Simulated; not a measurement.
Values are calculated unless marked as measured or tabulated.
Species: Mc. Configuration: [Rn] 5f14 6d10 7s2 7p3 (a chosen configuration; the ground configuration is not known). Level of theory: Dirac Kohn-Sham, exchange-only LDA, spin-unpolarised, spherical densities, finite nucleus; open shells are shared between the two j in proportion to 2j + 1; Fermi nuclear charge, rms radius 6.1 fm (estimated from 0.836 A^(1/3) + 0.57 fm) (a radial shooting solver on a logarithmic mesh with Libxc functionals).

Normalised radial functions P(r) = r R(r) (large component), r in bohr:

```
   r/bohr * 5f7/2, o 6p3/2, + 6d3/2 (the largest magnitude, 1.32, reaches the edge; | marks zero, & curves that meet)
0.0007114                             &
 0.001159                             &
 0.001888                             &
   0.0031                             &o
 0.005051                             &o
 0.008228                             & o
   0.0134                             *+  o
  0.02184                             * +  o
  0.03557                             |* o+
  0.05795                          o  |  * +
  0.09516                       o     | +       *
    0.155                       +     |    o          *
   0.2525                          +  |    o *
   0.4114          *     o            |         +
   0.6702  *                         +|     o
    1.092          +      *           |                      o
    1.779               +           * |        o
    2.921                         +   *o
    4.758                             &
    7.751                             &
    12.63                             &
```

5f7/2: eigenvalue -104.95 eV, 1 radial node at r = 0.291 bohr, <r> = 0.666 bohr, 90 % of the charge inside 0.997 bohr. 6p3/2: eigenvalue -72.950 eV, 4 radial nodes at r = 0.0469, 0.130, 0.288, 0.612 bohr, <r> = 1.14 bohr, 90 % of the charge inside 1.62 bohr. 6d3/2: eigenvalue -23.147 eV, 3 radial nodes at r = 0.111, 0.282, 0.654 bohr, <r> = 1.42 bohr, 90 % of the charge inside 2.10 bohr.

Run time: the run behind this took 0.28 s of wall time on one thread (processor not recorded).
